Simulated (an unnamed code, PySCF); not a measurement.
## Er(NC)3 in two programs

Er(NC)3 (singlet in the valence; each metal's 4f electrons, 11 of them, lie in its core potential, out of spins and levels), relaxed with PySCF 2.14.0, RKS BP86, Er lcecp-1-SVP with ECP57, N def2-SVP, C def2-SVP; non-relativistic Hamiltonian with scalar-relativistic core potentials where named; density fitting; no spin-orbit coupling:

```xyz
7

Er    0.0000    0.0000    0.0000
N     2.1797    0.0000    0.0000
C     3.3804    0.0000    0.0000
N    -1.0899    1.8877    0.0000
C    -1.6902    2.9275    0.0000
N    -1.0899   -1.8877    0.0000
C    -1.6902   -2.9275    0.0000
```

There the HOMO–LUMO gap is 3.15 eV. The 4f levels lie in the core potential and are missing.

The same geometry by the unnamed code (PBE, PAW with the 4f shell of lanthanides and the 5f shell of actinides in the valence, a periodic box with 9 Å of vacuum; gaps over both spins; site moments in spheres, but by Gaussian weights under spin-orbit coupling, so that the two can't be compared; unpaired electrons at the start: 3, along z under spin-orbit coupling; the open shells may stand above their lowest state):

```
spin-orbit coupling  U on f (eV)  gap (eV)  spin moment on Er1 (μB)  orbital moment of its f shell (μB)  largest force component (eV/Å)
            without            0      0.42                     2.71                                   –                            1.34
            without            5      0.95                     2.92                                   –                            1.04
```

What does the run with spin-orbit coupling and with U = 0 eV give?

gap (eV): 0.27, spin moment on Er1 (μB): 2.36, orbital moment of its f shell (μB): 2.33, largest force component (eV/Å): 1.11. It took 3 min on 2 threads of Arm Neoverse V1 (shared host), peak memory 3.1 GiB.

Semilocal functionals tend to give orbital moments well under those of Hund's rules.

Without U the plane-wave gap ends on 4f levels, which the Gaussian run lacks; U moves filled and empty 4f levels apart, though the lowest empty ones can remain 4f.

The spin-orbit runs use fully relativistic datasets of their own, so changes of a few hundredths of an eV needn't come from the coupling.

No frequency check is given that shows the relaxed geometry to be a minimum. An lcecp potential fixes the number of 4f electrons, so in runs with it no electron can move into or out of that shell.
